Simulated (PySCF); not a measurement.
Isomers of C5H3FO, mass 98.017 u with the commonest isotopes. Level of theory: CAM-B3LYP/def2-SVPD in PySCF (dipole) on a GFN2-xTB geometry, gas phase. One conformer each, none proved a minimum here; rigid rotors.

Problem. Order these by radius of gyration √(Σ m r²/M), largest first.
A. `[CH:1]#[C:2][C:3](=[O:4])/[CH:5]=[CH:6]\[F:7]` with C2–C3–C5–C6 0°
B. `[O:1]=[CH:2][C:3]1=[CH:4][C:5]/1=[CH:6]\[F:7]` with O1–C2–C3–C4 180°
C. `[O:1]=[CH:2][C:3]1=[CH:4][C:5]/1=[CH:6]/[F:7]` with O1–C2–C3–C4 0°
D. `[CH:1]#[C:2][CH2:3][C:4]([F:5])=[C:6]=[O:7]` with C2–C3–C4–F5 80°

Solution. B (2.119 Å), C (2.090 Å), D (1.974 Å), A (1.835 Å).

Problem. Order these by dipole moment, largest first.
A. `[CH:1]#[C:2][C:3](=[O:4])/[CH:5]=[CH:6]/[F:7]` with C2–C3–C5–C6 180°
B. `[O:1]=[CH:2][C:3]1=[CH:4][C:5]/1=[CH:6]\[F:7]` with O1–C2–C3–C4 180°
C. `[CH:1]#[C:2][CH2:3][C:4]([F:5])=[C:6]=[O:7]` with C2–C3–C4–F5 80°
D. `[CH:1]#[C:2][C:3](=[O:4])/[CH:5]=[CH:6]\[F:7]` with C2–C3–C5–C6 0°

Solution. B (3.48 D), D (3.18 D), A (2.39 D), C (1.61 D).

Problem. Order these by rotational constant C, largest first.
A. `[O:1]=[CH:2][C:3]1=[CH:4][C:5]/1=[CH:6]/[F:7]` with O1–C2–C3–C4 0°
B. `[CH:1]#[C:2][CH2:3][C:4]([F:5])=[C:6]=[O:7]` with C2–C3–C4–F5 80°
C. `[O:1]=[CH:2][C:3]1=[CH:4][C:5]/1=[CH:6]\[F:7]` with O1–C2–C3–C4 180°
D. `[CH:1]#[C:2][C:3](=[O:4])/[CH:5]=[CH:6]\[F:7]` with C2–C3–C5–C6 0°

Solution. D (1531 MHz), B (1424 MHz), A (1180 MHz), C (1148 MHz).

```csv
SMILES,point group,Ia (u·Å²),Ib (u·Å²),Ic (u·Å²),κ,μa (D),μb (D),μc (D)
C#CC(=O)/C=C\F,Cs,134.94,195.23,330.17,-0.04,3.16,0.34,0.01
C#CCC(F)=C=O,C1,116.62,292.32,355.01,-0.79,1.08,0.36,1.13
O=CC1=CC/1=C\F,Cs,66.65,373.66,440.31,-0.94,0.84,3.38,0.00
C#CC(=O)/C=C/F,Cs,71.57,372.18,443.75,-0.93,0.63,2.30,0.00
O=CC1=CC/1=C/F,Cs,76.39,351.83,428.22,-0.91,0.89,2.32,0.00
```

Timing: 5 timed runs behind this (TDDFT CAM-B3LYP/def2-SVPD; inputs of 10 atoms) took 21 to 41 s of wall time each (median 23 s), on one thread of Arm Neoverse N1 or Arm Neoverse V2. The hosts were shared, so the times are rough.
